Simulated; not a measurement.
`[CH3][Al]([Cl])[O][SiH3]` + H₂S → `[CH3][Al]([SH])[Cl]` + silanol at 600 K and 1 bar (ligand exchange at the Al–O bond).

Calculated with an electronic-structure code (gas phase, PBE0-D4/def2-TZVP geometries, no zero-point term in ΔE). CBS: MP2 limit from def2 TZ/QZ plus the TZ coupled-cluster correction, frozen cores. This one scheme is used for every species. One conformer a species, not always the lowest.

```tsv
species	CCSD(T)/CBS energy (Eh)	H − E (kJ/mol)	S (J/(mol·K))
`[CH3][Al]([Cl])[O][SiH3]`	-1107.89593	248.6	531.1
H₂S	-398.97279	60.8	230.9
`[CH3][Al]([SH])[Cl]`	-1140.16049	179.0	435.0
`O[SiH3]`	-366.69042	135.7	307.9
```

H − E and S are ideal-gas, rigid-rotor, harmonic terms from PBE0-D4/def2-TZVP, for one conformer and one mirror image of each species. 1 Eh = 2625.50 kJ/mol, R = 8.31446 J/(mol·K).

Task: By hand: ΔE, ΔH, ΔS and ΔG.

Result: ΔE = (-1140.16049) + (-366.69042) − (-1107.89593) − (-398.97279) = 0.01781 Eh = 46.8 kJ/mol. Δ(H − E) = 179.0 + 135.7 − 248.6 − 60.8 = 5.3, so ΔH = 52.1 kJ/mol. ΔS = 435.0 + 307.9 − 531.1 − 230.9 = -19.1 J/(mol·K). ΔG = 52.1 − 600 × (-19.1)/1000 = 63.6 kJ/mol.

Task: By hand: the equilibrium constant, and the temperature at which ΔG would vanish if ΔH and ΔS stayed fixed.

Result: log₁₀ K = −ΔG/(RT ln 10) = -5.5. ΔH and −TΔS have one sign here, so there is no such temperature.

ΔH outweighs TΔS. A doubt of 5 kJ/mol in ΔE shifts log₁₀ K by 0.4 here. Other conformers and mirror images would add mixing entropy, several J/(mol·K) or more a flexible species. Modes under 60 cm⁻¹, often nearly free rotors, make the harmonic entropy too high. These are equilibria of isolated gas molecules and say nothing of rates. Largest T1 diagnostic: 0.011 (customary marks: 0.02 for closed shells, 0.045 for open ones).

Wall times of runs on species here (3 to 11 atoms): PBE0-D4/def2-TZVP relaxation (4 runs), 0.6 s to 2.9 min each; PBE0-D4/def2-TZVP vibrational analysis (4 runs), 2.9 s to 3.7 min each. They ran on 2 to 4 threads (processor not recorded). The program was a development build.
